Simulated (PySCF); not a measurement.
# Continuum solvent and chemical shifts

Geometry:
```
atom   x (Å)   y (Å)   z (Å)
  O1   2.279   1.166  -0.643
  C2   1.721   0.138  -0.350
  O3   2.346  -1.040  -0.252
  C4   0.287   0.054  -0.068
  C5  -0.665   1.039  -0.083
  C6  -1.888   0.406   0.270
  C7  -1.578  -0.911   0.472
  O8  -0.273  -1.130   0.269
  H9   3.276  -0.866  -0.457
 H10  -0.485   2.084  -0.323
 H11  -2.871   0.863   0.365
 H12  -2.172  -1.777   0.756
```

GIAO PBE0/pcSseg-1 in PySCF 2.14 on one PBE0-D3(BJ)/def2-SVP conformer, non-relativistic, equivalent nuclei averaged. Solvents enter as an IEF-PCM continuum (chloroform with ε = 4.7, dichloromethane with ε = 8.9, dimethylsulfoxide with ε = 46.8) around the gas-phase geometry. Shifts are referred to TMS computed in the same medium.

Gas phase, δ in ppm: C2 160.9, C7 150.1, C4 147.8, C5 127.2, C6 117.7, H10 7.59, H12 7.45, H11 6.69, H9 5.68. Dipole moment 2.06 D.

**Question.** How does each δ change in the continuum?

**Answer.** 
| atoms | environment | Δδ, chloroform | Δδ, dichloromethane | Δδ, dimethylsulfoxide |
| --- | --- | --- | --- | --- |
| C2 | carboxylic acid carbon | +2.0 | +2.4 | +2.7 |
| C7 | aromatic CH next to the ring oxygen | +3.2 | +3.8 | +4.5 |
| C4 | substituted aromatic carbon next to the ring oxygen | 0.0 | 0.0 | 0.0 |
| C5 | aromatic CH | +2.0 | +2.4 | +2.8 |
| C6 | aromatic CH | +1.4 | +1.8 | +2.1 |
| H10 | hydrogen on an aromatic CH | +0.17 | +0.20 | +0.22 |
| H12 | hydrogen on an aromatic CH next to the ring oxygen | +0.26 | +0.31 | +0.36 |
| H11 | hydrogen on an aromatic CH | +0.25 | +0.30 | +0.35 |
| H9 | hydrogen on an acid hydroxyl oxygen | +0.70 | +0.84 | +0.97 |

Changes are relative to the gas phase. The dipole moment becomes 2.53 D in chloroform, 2.62 D in dichloromethane, 2.71 D in dimethylsulfoxide.

**Question.** Which nuclei move most (in ppm), and what does the model miss?

**Answer.** C7 (aromatic CH next to the ring oxygen, +4.5 ppm) in dimethylsulfoxide. A continuum only polarises the solute; specific hydrogen bonds, the anisotropy of aromatic solvents and changes of geometry or conformer are outside it.

Timing: 4 timed runs behind this (PBE0/pcSseg-1 NMR shielding; inputs of 12 atoms) took 12 to 24 s of wall time each, on one thread (processor not recorded).
